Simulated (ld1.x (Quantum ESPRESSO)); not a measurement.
# Building the ultrasoft potential for Cd (Z = 48) (PBEsol, scalar-relativistic).

Input for ld1.x (Quantum ESPRESSO) 7.5:

```
&input
   title='Cd', zed=48., rel=1, dft='PBESOL', iswitch=3,
   config='[Kr] 4d10 5s1.5 5p0',
   nld=3, rlderiv=1.60, eminld=-10.0, emaxld=5.0, deld=0.04
 /
 &inputp
   pseudotype=3, tm=.true., lloc=-1, rcloc=1.30,
   nlcc=.true., rcore=0.55,
   which_augfun='PSQ', rmatch_augfun_nc=.true.,
   file_pseudopw='Cd.UPF', file_wfcaegen='ae.wfc', file_wfcncgen='nc.wfc', file_beta='beta', file_chi='chi', file_wfcusgen='us.wfc'
 /
6
4S  1  0   2.00   0.00  1.30  1.40  0.0
5S  2  0   1.50   0.00  1.30  1.40  0.0
4P  2  1   6.00   0.00  1.35  1.45  0.0
5P  3  1   0.00   0.00  1.35  1.45  0.0
4D  3  2  10.00   0.00  0.95  1.20  0.0
4D  3  2   0.00   2.60  0.95  1.20  0.0
 &test
   configts(1)='4s2 4p6 4d10 5s1.5 5p0'
 /
```

Command:

```bash
ld1.x < Cd.in > Cd.out
```

Output (shortened: banner, matrices, multipoles, cross overlaps and the repeated all-electron block are left out):

```
Program LD1 v.7.5
     --------------------------- All-electron run ----------------------------

     Cd
     scalar relativistic calculation

     atomic number is 48.00
     dft =PBESOL   lsd =0 sic =0 latt =0  beta=0.20 tr2=1.0E-14
     Exchange-correlation= PBESOL
                           (   1   4  10   8   0   0   0)
     mesh =1239 r(mesh) =  99.86297 a.u. xmin = -7.00 dx = 0.01250
     1 Ry =  13.60569312 eV, c = 137.03599908

     n l     nl                  e(Ry)          e(Ha)          e(eV)
     1 0     1S 1( 2.00)     -1948.8543      -974.4271    -26515.5131
     2 0     2S 1( 2.00)      -289.6117      -144.8058     -3940.3679
     2 1     2P 1( 6.00)      -259.9438      -129.9719     -3536.7151
     3 0     3S 1( 2.00)       -54.2121       -27.1061      -737.5936
     3 1     3P 1( 6.00)       -44.4817       -22.2408      -605.2041
     4 0     4S 1( 2.00)        -8.0892        -4.0446      -110.0598
     4 1     4P 1( 6.00)        -5.2297        -2.6148       -71.1532
     3 2     3D 1(10.00)       -29.2423       -14.6211      -397.8611
     4 2     4D 1(10.00)        -1.1731        -0.5865       -15.9604
     5 0     5S 1( 1.50)        -0.6814        -0.3407        -9.2711
     5 1     5P 1( 0.00)        -0.2986        -0.1493        -4.0633

     final scf error:  9.8E-15 reached in  33 iterations

     Etot =  -11183.830392 Ry,   -5591.915196 Ha, -152163.764258 eV

     Ekin =   11636.905627 Ry,    5818.452813 Ha,  158328.166856 eV
     Encl =  -27032.111500 Ry,  -13516.055750 Ha, -367790.613538 eV
     Eh   =    4514.509154 Ry,    2257.254577 Ha,   61423.026145 eV
     Exc  =    -303.133672 Ry,    -151.566836 Ha,   -4124.343721 eV

     normalization and overlap integrals

     s(1S/1S) =  1.000000  <r> =   0.0304  <r2> =    0.0013  r(max) =   0.0196
     s(2S/2S) =  1.000000  <r> =   0.1317  <r2> =    0.0204  r(max) =   0.1112
     s(2P/2P) =  1.000000  <r> =   0.1149  <r2> =    0.0161  r(max) =   0.0888
     s(3S/3S) =  1.000000  <r> =   0.3586  <r2> =    0.1470  r(max) =   0.3259
     s(3P/3P) =  1.000000  <r> =   0.3573  <r2> =    0.1482  r(max) =   0.3178
     s(4S/4S) =  1.000000  <r> =   0.8791  <r2> =    0.8759  r(max) =   0.7916
     s(4P/4P) =  1.000000  <r> =   0.9603  <r2> =    1.0573  r(max) =   0.8427
     s(3D/3D) =  1.000000  <r> =   0.3348  <r2> =    0.1334  r(max) =   0.2668
     s(4D/4D) =  1.000000  <r> =   1.2823  <r2> =    2.0006  r(max) =   0.9790
     s(5S/5S) =  1.000000  <r> =   2.7427  <r2> =    8.6269  r(max) =   2.2906
     s(5P/5P) =  1.000000  <r> =   3.7861  <r2> =   16.7483  r(max) =   3.0156

     ------------------------ End of All-electron run ------------------------

     --------------------- Generating US pseudopotential ---------------------

      Generating local potential from pseudized AE potential:
      Matching radius rcloc =   1.3000

      Local pseudo, rcloc= 1.289 Estimated cut-off energy=    15.09 Ry

      Computing core charge for nlcc:

       r > 0.55 : true rho core
       r < 0.55 : rho core = a sin(br)/r    a=  58.77  b=   4.88

      Integrated core pseudo-charge :   8.56
      Wfc-us  4S rcutus= 1.389  Estimated cut-off energy=    28.39 Ry
      Wfc-us  5S rcutus= 1.389  Estimated cut-off energy=    56.87 Ry
      Wfc-us  4P rcutus= 1.461  Estimated cut-off energy=    39.72 Ry
      Wfc-us  5P rcutus= 1.461  Estimated cut-off energy=    72.39 Ry
      Wfc-us  4D rcutus= 1.196  Estimated cut-off energy=    79.37 Ry
      Wfc-us  4D rcutus= 1.196  Estimated cut-off energy=    93.92 Ry

     Q pseudized with Bessel functions
     Expected ecutrho=     429.1763 due to l1=  2   l2=  2

     ------------------- End of pseudopotential generation -------------------

     Computing logarithmic derivative in   1.60411
     Computing logarithmic derivative in   1.60411
     Computing the partial wave expansion
     R is outside the sphere for l=    0 j= 0.00
     R is outside the sphere for l=    0 j= 0.00
     R is outside the sphere for l=    1 j= 0.00
     R is outside the sphere for l=    1 j= 0.00
     R is outside the sphere for l=    2 j= 0.00
     R is outside the sphere for l=    2 j= 0.00

     ---------------------- Testing the pseudopotential ----------------------

     Cd
     scalar relativistic calculation

     atomic number is 48.00   valence charge is 20.00
     dft =PBESOL   lsd =0 sic =0 latt =0  beta=0.20 tr2=1.0E-14
     mesh =1239 r(mesh) =  99.86297 xmin = -7.00 dx = 0.01250

     n l     nl             e AE (Ry)        e PS (Ry)    De AE-PS (Ry)
     1 0     4S   1( 2.00)       -8.08925       -8.08913       -0.00012
     2 1     4P   1( 6.00)       -5.22967       -5.22958       -0.00009
     3 2     4D   1(10.00)       -1.17307       -1.17303       -0.00004
     2 0     5S   1( 1.50)       -0.68142       -0.68139       -0.00002
     3 1     5P   1( 0.00)       -0.29864       -0.29864       -0.00001

     eps = 7.4E-15  iter =  6

     Etot =  -11183.830392 Ry,   -5591.915196 Ha, -152163.764258 eV
     Etotps =  -365.493645 Ry,    -182.746823 Ha,   -4972.794377 eV

     Ekin =     129.399543 Ry,      64.699772 Ha,    1760.570476 eV
     Encl =    -726.256763 Ry,    -363.128382 Ha,   -9881.226651 eV
     Ehrt =     285.121696 Ry,     142.560848 Ha,    3879.278293 eV
     Ecxc =     -62.766684 Ry,     -31.383342 Ha,    -853.984242 eV
     (Ecc =     -28.110106 Ry,     -14.055053 Ha,    -382.457483 eV)
     Epseu=       9.008563 Ry,       4.504282 Ha,     122.567747 eV

     ---------------------- End of pseudopotential test ----------------------
```

The ghost test of this file was not conclusive. Its overlap operator is not positive definite in a basis up to 400 Ry (lowest eigenvalue p -0.05), so the file is unfit for use: the generalised eigenproblem breaks down once the basis is large enough, and its test numbers describe a broken file.

Generation and configuration tests took about 2.5 s on one core of a shared server CPU.

Transferability test of the new file with ld1.x, input:

```
&input
   title='Cd', zed=48., rel=1, dft='PBESOL', iswitch=2,
   config='[Kr] 4d10 5s1.5 5p0'
 /
 &test
   file_pseudo='Cd.UPF', nconf=8,
   configts(1)='4s2 4p6 4d10 5s1.5 5p0',
   configts(2)='4s2 4p6 4d10 5s2 5p0',
   configts(3)='4s2 4p6 4d10 5s1 5p0',
   configts(4)='4s2 4p6 4d10 5s0 5p0',
   configts(5)='4s2 4p5 4d10 5s2 5p0',
   configts(6)='4s2 4p6 4d10 5s1 5p1',
   configts(7)='4s2 4p6 4d9 5s2 5p1',
   configts(8)='4s1 4p6 4d10 5s2 5p0'
 /
```

```bash
ld1.x < Cd.test.in > Cd.test.out
```

Pseudopotential blocks of its output, shortened (energy terms left out):

```
     ---------------------- Testing the pseudopotential ----------------------

     n l     nl             e AE (Ry)        e PS (Ry)    De AE-PS (Ry)
     1 0     4S   1( 2.00)       -8.08925       -8.08913       -0.00012
     2 1     4P   1( 6.00)       -5.22967       -5.22958       -0.00009
     3 2     4D   1(10.00)       -1.17307       -1.17303       -0.00004
     2 0     5S   1( 1.50)       -0.68142       -0.68139       -0.00002
     3 1     5P   1( 0.00)       -0.29864       -0.29864       -0.00001

     eps = 5.7E-15  iter =  6

     Etot =  -11183.830392 Ry,   -5591.915196 Ha, -152163.764258 eV
     Etotps =  -365.493646 Ry,    -182.746823 Ha,   -4972.794380 eV

     ---------------------- End of pseudopotential test ----------------------

          ---------------------- Testing the pseudopotential ----------------------

     n l     nl             e AE (Ry)        e PS (Ry)    De AE-PS (Ry)
     1 0     4S   1( 2.00)       -7.77674       -7.77604       -0.00070
     2 1     4P   1( 6.00)       -4.91654       -4.91617       -0.00038
     3 2     4D   1(10.00)       -0.86209       -0.86205       -0.00005
     2 0     5S   1( 2.00)       -0.41891       -0.41885       -0.00006
     3 1     5P   1( 0.00)       -0.08400       -0.08407        0.00007

     eps = 1.4E-15  iter = 13

     Etot =  -11184.104612 Ry,   -5592.052306 Ha, -152167.495206 eV
     Etotps =  -365.767890 Ry,    -182.883945 Ha,   -4976.525664 eV
     dEtot_ae =      -0.274220 Ry
     dEtot_ps =      -0.274244 Ry,   Delta E=       0.000025 Ry

     ---------------------- End of pseudopotential test ----------------------

          ---------------------- Testing the pseudopotential ----------------------

     n l     nl             e AE (Ry)        e PS (Ry)    De AE-PS (Ry)
     1 0     4S   1( 2.00)       -8.42722       -8.42810        0.00088
     2 1     4P   1( 6.00)       -5.56824       -5.56871        0.00046
     3 2     4D   1(10.00)       -1.50830       -1.50836        0.00006
     2 0     5S   1( 1.00)       -0.96115       -0.96126        0.00011
     3 1     5P   1( 0.00)       -0.53706       -0.53689       -0.00017

     eps = 6.7E-15  iter =  9

     Etot =  -11183.420454 Ry,   -5591.710227 Ha, -152158.186757 eV
     Etotps =  -365.083622 Ry,    -182.541811 Ha,   -4967.215724 eV
     dEtot_ae =       0.409939 Ry
     dEtot_ps =       0.410024 Ry,   Delta E=      -0.000085 Ry

     ---------------------- End of pseudopotential test ----------------------

          ---------------------- Testing the pseudopotential ----------------------

     n l     nl             e AE (Ry)        e PS (Ry)    De AE-PS (Ry)
     1 0     4S   1( 2.00)       -9.16611       -9.17084        0.00473
     2 1     4P   1( 6.00)       -6.30797       -6.31086        0.00288
     3 2     4D   1(10.00)       -2.23716       -2.23801        0.00086
     2 0     5S   1( 0.00)       -1.56003       -1.56101        0.00098
     3 1     5P   1( 0.00)       -1.06064       -1.05982       -0.00082

     eps = 6.2E-15  iter =  9

     Etot =  -11182.163933 Ry,   -5591.081966 Ha, -152141.090921 eV
     Etotps =  -363.826435 Ry,    -181.913218 Ha,   -4950.110830 eV
     dEtot_ae =       1.666460 Ry
     dEtot_ps =       1.667210 Ry,   Delta E=      -0.000751 Ry

     ---------------------- End of pseudopotential test ----------------------

          ---------------------- Testing the pseudopotential ----------------------

     n l     nl             e AE (Ry)        e PS (Ry)    De AE-PS (Ry)
     1 0     4S   1( 2.00)       -8.89954       -8.91025        0.01071  !
     2 1     4P   1( 5.00)       -6.01477       -6.02166        0.00689  !
     3 2     4D   1(10.00)       -1.87114       -1.87233        0.00119
     2 0     5S   1( 2.00)       -1.08477       -1.08599        0.00122
     3 1     5P   1( 0.00)       -0.61549       -0.61370       -0.00179

     eps = 3.7E-15  iter = 12

     Etot =  -11178.656320 Ry,   -5589.328160 Ha, -152093.367421 eV
     Etotps =  -360.312932 Ry,    -180.156466 Ha,   -4902.307184 eV
     dEtot_ae =       5.174072 Ry
     dEtot_ps =       5.180713 Ry,   Delta E=      -0.006641 Ry

     ---------------------- End of pseudopotential test ----------------------

          ---------------------- Testing the pseudopotential ----------------------

     n l     nl             e AE (Ry)        e PS (Ry)    De AE-PS (Ry)
     1 0     4S   1( 2.00)       -7.92189       -7.92516        0.00327
     2 1     4P   1( 6.00)       -5.06223       -5.06427        0.00204
     3 2     4D   1(10.00)       -1.00344       -1.00402        0.00058
     2 0     5S   1( 1.00)       -0.51209       -0.51261        0.00052
     3 1     5P   1( 1.00)       -0.15234       -0.15214       -0.00020

     eps = 2.4E-15  iter = 10

     Etot =  -11183.757014 Ry,   -5591.878507 Ha, -152162.765894 eV
     Etotps =  -365.420010 Ry,    -182.710005 Ha,   -4971.792515 eV
     dEtot_ae =       0.073378 Ry
     dEtot_ps =       0.073636 Ry,   Delta E=      -0.000257 Ry

     ---------------------- End of pseudopotential test ----------------------

          ---------------------- Testing the pseudopotential ----------------------

     n l     nl             e AE (Ry)        e PS (Ry)    De AE-PS (Ry)
     1 0     4S   1( 2.00)       -8.25650       -8.26051        0.00400
     2 1     4P   1( 6.00)       -5.38167       -5.38455        0.00287
     3 2     4D   1( 9.00)       -1.26651       -1.26735        0.00084
     2 0     5S   1( 2.00)       -0.59112       -0.59171        0.00059
     3 1     5P   1( 1.00)       -0.18571       -0.18534       -0.00037

     eps = 4.5E-15  iter = 17

     Etot =  -11183.175130 Ry,   -5591.587565 Ha, -152154.848960 eV
     Etotps =  -364.837945 Ry,    -182.418973 Ha,   -4963.873123 eV
     dEtot_ae =       0.655262 Ry
     dEtot_ps =       0.655700 Ry,   Delta E=      -0.000438 Ry

     ---------------------- End of pseudopotential test ----------------------

          ---------------------- Testing the pseudopotential ----------------------

     n l     nl             e AE (Ry)        e PS (Ry)    De AE-PS (Ry)
     1 0     4S   1( 1.00)       -8.93020       -8.94907        0.01887  !
     2 1     4P   1( 6.00)       -6.04090       -6.05272        0.01182  !
     3 2     4D   1(10.00)       -1.88732       -1.88933        0.00202
     2 0     5S   1( 2.00)       -1.08459       -1.08711        0.00252
     3 1     5P   1( 0.00)       -0.61513       -0.61164       -0.00349

     eps = 3.1E-15  iter = 11

     Etot =  -11175.769218 Ry,   -5587.884609 Ha, -152054.086397 eV
     Etotps =  -357.420465 Ry,    -178.710233 Ha,   -4862.953169 eV
     dEtot_ae =       8.061174 Ry
     dEtot_ps =       8.073180 Ry,   Delta E=      -0.012006 Ry

     ---------------------- End of pseudopotential test ----------------------
```
